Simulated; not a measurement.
Program: an electronic-structure code.

Input file:

```yaml
crystal:
  periodic: [false, false, false]
  atoms:
    - { symbol: Zr, position_ang: [-0.203591, 0.201348, -0.00335] }
    - { symbol: O, position_ang: [-0.452004, 0.186979, 1.893513] }
    - { symbol: H, position_ang: [-0.574618, 0.196984, 2.845209] }
    - { symbol: F, position_ang: [1.649795, 0.382842, -0.448244] }
    - { symbol: F, position_ang: [-1.138455, 1.699845, -0.73665] }
    - { symbol: F, position_ang: [-0.91706, -1.390185, -0.795183] }
    - { symbol: H, position_ang: [1.522443, -2.445917, 1.12058] }
    - { symbol: H, position_ang: [1.17249, -2.099796, 1.701625] }
magnetization:
  spin_polarized: true
  initial_magnetization: 1
basis:
  gaussian: { orbitals: def2-SVP }
hamiltonian:
  xc: b3lyp
neb:
  order_check: false
  images: 4
  f_tol: 0.03
  max_iterations: 8
  climbing: false
  final_atoms:
    - { symbol: Zr, position_ang: [0.35351145, -0.26710815, -0.16910002] }
    - { symbol: O, position_ang: [-0.5206747, -0.74319039, 1.97875905] }
    - { symbol: H, position_ang: [-0.71291603, 0.05627608, 2.49336713] }
    - { symbol: F, position_ang: [1.36395086, 0.25418988, -1.70233735] }
    - { symbol: F, position_ang: [-0.18491177, 1.44253034, 0.55020222] }
    - { symbol: F, position_ang: [-0.93986305, -1.50256529, -0.84412778] }
    - { symbol: H, position_ang: [1.75549633, -1.14760339, 0.70828649] }
    - { symbol: H, position_ang: [-0.05559308, -1.36042907, 2.56245025] }
  initial_path:
    images:
      - { positions_ang: [[-0.203591, 0.201348, -0.00335], [-0.452004, 0.186979, 1.893513], [-0.574618, 0.196984, 2.845209], [1.649795, 0.382842, -0.448244], [-1.138455, 1.699845, -0.73665], [-0.91706, -1.390185, -0.795183], [1.522443, -2.445917, 1.12058], [1.17249, -2.099796, 1.701625]] }
      - { positions_ang: [[-0.12149849, 0.11960496, -0.00283532], [-0.27378375, 0.11484288, 2.10326937], [-0.71140977, 0.00820305, 2.8083603], [1.73824987, 0.22872578, -0.53099543], [-1.0556677, 1.66328838, -0.71035718], [-0.92063982, -1.48327746, -0.74031632], [1.36320717, -2.14849978, 0.94689844], [1.04054248, -1.77078781, 1.70347614]] }
      - { positions_ang: [[-0.03940598, 0.03786192, -0.00232065], [-0.0955635, 0.04270676, 2.31302574], [-0.84820155, -0.18057791, 2.77151159], [1.82670474, 0.07460955, -0.61374686], [-0.97288039, 1.62673177, -0.68406435], [-0.92421964, -1.57636992, -0.68544964], [1.20397135, -1.85108255, 0.77321689], [0.90859497, -1.44177962, 1.70532727]] }
      - { positions_ang: [[0.07201451, -0.05582931, -0.03547065], [-0.10929764, -0.14332712, 2.33007495], [-0.87586115, -0.20871949, 2.70114322], [1.76953591, 0.04887913, -0.86456553], [-0.78217175, 1.57526883, -0.42669391], [-0.92878025, -1.59884597, -0.69523859], [1.25058201, -1.59141983, 0.69075819], [0.66297835, -1.29390624, 1.87749233]] }
      - { positions_ang: [[0.21276298, -0.16146873, -0.10228533], [-0.31498617, -0.44325875, 2.154417], [-0.79438859, -0.07622171, 2.59725517], [1.56674338, 0.1515345, -1.28345144], [-0.48354176, 1.50889959, 0.06175416], [-0.93432165, -1.55070563, -0.76968318], [1.50303917, -1.36951161, 0.69952234], [0.30369263, -1.32716766, 2.21997129]] }
      - { positions_ang: [[0.35351145, -0.26710815, -0.16910002], [-0.5206747, -0.74319039, 1.97875905], [-0.71291603, 0.05627608, 2.49336713], [1.36395086, 0.25418988, -1.70233735], [-0.18491177, 1.44253034, 0.55020222], [-0.93986305, -1.50256529, -0.84412778], [1.75549633, -1.14760339, 0.70828649], [-0.05559308, -1.36042907, 2.56245025]] }
```

Run as:

```bash
$ dft run input.yaml --threads 2 --pin off --max-ram 3072MiB --backend cpu --events-out ev --progress --plain --runs-dir out
```

What does the program answer?

The input was rejected before any iteration.

```
Error: a molecule whose nuclei and cores have a total charge of 50 cannot have a net charge of 0 together with 1 unpaired electrons
```

Run time: a run of the B3LYP/def2-SVP path search behind this (8 atoms in its input) lasted 0.04 s of wall time on 2 threads of Arm Neoverse V1. The host was shared, and the program was a development build.
